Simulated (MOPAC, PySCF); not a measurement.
[Hf(CH3)(Br)3], neutral singlet in the gas phase. 

Z-matrix (Å, degrees):
```
Hf
C 1 2.1713
H 2 1.1058 1 110.89
H 2 1.1058 3 108.02 1 -121.72
H 2 1.1058 3 108.01 4 -116.59
Br 1 2.4931 2 104.67 3 60.07
Br 1 2.4932 2 104.69 3 -59.91
Br 1 2.4932 2 104.68 3 -179.91
```
Charge 0, multiplicity 1.

All levels are single points at this geometry (r2SCAN-D4/def2-SVP); Pople sets use spherical d functions. Orbital energies aren't observables, and empty levels follow the basis.

```csv
level,HOMO (eV),LUMO (eV),gap (eV),dipole (D),"vertical IE, Delta-SCF (eV)"
TPSSh-D3(BJ)/def2-TZVP in PySCF,-7.88,-2.44,5.44,1.04,–
"B3LYP/6-311+G** (LANL2DZ on Br, Hf) in PySCF",-8.61,-2.70,5.91,1.45,–
B3LYP/LANL2DZ in PySCF,-8.60,-2.63,5.97,1.58,–
BP86/6-31G* (LANL2DZ on Hf) in PySCF,-7.44,-3.17,4.27,1.38,–
HF/6-31G* (LANL2DZ on Hf) in PySCF,-11.61,1.00,12.61,1.34,10.06
PM7 in MOPAC,-10.50,-1.21,9.28,2.00,–
```
